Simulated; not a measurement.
Ra2+, 86 electrons, occupied as [Rn] (the NIST ground configuration).

Calculated with a radial shooting solver on a logarithmic mesh with Libxc functionals: Dirac Kohn-Sham, Wu-Cohen GGA, spin-unpolarised, spherical densities, finite nucleus; Fermi nuclear charge, rms radius 5.7211 fm.

Energy parts (eV):
part                       energy
total                  -681281.90
kinetic                 815145.29
electron-nucleus      -1740550.88
Hartree                 256089.28
exchange-correlation    -11965.57

Orbitals (lengths in bohr, moments of r in powers of bohr):
orbital,occ.,eigenvalue (eV),<r>,<r^4>,<1/r>
1s1/2,2,-103904.4,0.01457,2.479e-07,113.4
2s1/2,2,-19087.30,0.06047,0.00003438,28.41
2p1/2,2,-18394.84,0.04921,0.00001988,28.39
2p3/2,4,-15319.67,0.05890,0.00003509,21.65
3s1/2,2,-4742.973,0.1573,0.001228,10.38
3p1/2,2,-4425.052,0.1480,0.001048,10.30
3p3/2,4,-3725.124,0.1655,0.001588,8.523
3d3/2,4,-3207.251,0.1431,0.001019,8.426
3d5/2,6,-3062.076,0.1484,0.001150,8.052
4s1/2,2,-1172.407,0.3438,0.02564,4.438
4p1/2,2,-1030.559,0.3430,0.02642,4.331
4p3/2,4,-852.3359,0.3786,0.03885,3.719
4d3/2,4,-622.3958,0.3779,0.04219,3.533
4d5/2,6,-589.2868,0.3889,0.04708,3.402
4f5/2,6,-288.2874,0.3850,0.05618,3.112
4f7/2,8,-280.0561,0.3907,0.05937,3.062
5s1/2,2,-253.4447,0.7324,0.5085,1.927
5p1/2,2,-200.5691,0.7679,0.6329,1.814
5p3/2,4,-161.4065,0.8493,0.9487,1.590
5d3/2,4,-84.4579,0.9791,1.846,1.352
5d5/2,6,-78.9003,1.010,2.098,1.304
5f5/2,0,-8.3163,2.279,109.3,0.6128
5f7/2,0,-8.0323,2.364,126.1,0.5912
6s1/2,2,-47.0158,1.673,14.10,0.7866
6p1/2,2,-32.9364,1.895,24.16,0.6862
6p3/2,4,-27.1362,2.128,38.41,0.6007
6d3/2,0,-11.8478,3.118,195.7,0.4038
6d5/2,0,-11.4055,3.221,221.5,0.3900
7s1/2,0,-12.4460,3.941,422.0,0.3219

The highest occupied level is 6p3/2 at -27.136 eV. The electron density at the nucleus is 4.431e+06 e/bohr^3. Summed over all electrons, <r^2> = 57.68 bohr^2, which gives a Langevin (diamagnetic) susceptibility term of -45.7 x 10^-6 cm^3/mol.

Time and hardware: the calculation behind this took 0.17 s of wall time on one thread (processor not recorded).
